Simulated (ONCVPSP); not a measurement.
**thorium, ONCV: configuration errors across variants**

thorium, optimised norm-conserving Vanderbilt (ONCV), made with ONCVPSP 4.0.1 (PBE, scalar-relativistic). Core [Xe] 4f14, reference 5d10 6s2 6p6 6d2 7s1.5 7p0.5. Waves: 6s+7s: rc 2.15 bohr, ncon 3, nbas 8, qcut 5.1 1/bohr, 3 projectors, debl 2.5 Ha; 6p+7p: rc 3.25 bohr, ncon 4, nbas 8, qcut 5.4 1/bohr, 2 projectors; 5d+6d: rc 1.30 bohr, ncon 4, nbas 9, qcut 10.5 1/bohr, 2 projectors; f scattering state at 0.02 Ha: rc 2.85 bohr, ncon 4, nbas 7, qcut 3.7 1/bohr, 2 projectors, debl 2.7 Ha. Local part: polynomial inside 1.25 bohr (lpopt 5, dvloc0 0 Ha). Core correction: Teter function, fcfact 4.5, rcfact 1.5.

In the f channel the program set the typed energies aside and used -0.164, 2.536 Ha.

All-electron excitation energies from the reference (eV): (1) 5d10 6s2 6p6 6d2 7s2 7p0 -1.605; (2) 5d10 6s2 6p6 6d2 7s1 7p0 5.281; (3) 5d10 6s2 6p6 6d2 7s0 7p0 17.465; (4) 5d10 6s2 6p6 6d2 7s0 7p1 9.295.

1 further variants failed, have other tests or too few solved ones, and are left out.

A true bound ghost makes a file unfit for plane-wave use even where its test errors are small: the radial tests pick states by their node count and pass the ghost by.

Errors AE − PS in meV (a dash: test not solved or not reliable):

| change | (1) | (2) | (3) | (4) | bound ghosts | GHOST(+) flags above zero |
| --- | --- | --- | --- | --- | --- | --- |
| base | +0.2 | -2.1 | -6.0 | -2.5 | s, p, f | none |
| s: debl 2.6 | +0.2 | -2.1 | -6.0 | -2.5 | s, p, f | none |
| f: qcut 4.8 | +0.2 | -2.1 | -6.0 | -2.5 | s, p, f | none |
| f: rc 4.12 | +0.2 | -2.1 | -6.0 | -2.5 | s, p | none |

Give the same row for: core correction Teter function, fcfact 5, rcfact 1.1.

+0.2, -2.1, -5.5, -2.3; bound ghosts: s, p, f; GHOST(+) flags above zero: none.

Timing: 5 timed runs behind this took 6.6 to 7 s of wall time each (median 6.7 s), on one thread (processor not recorded).
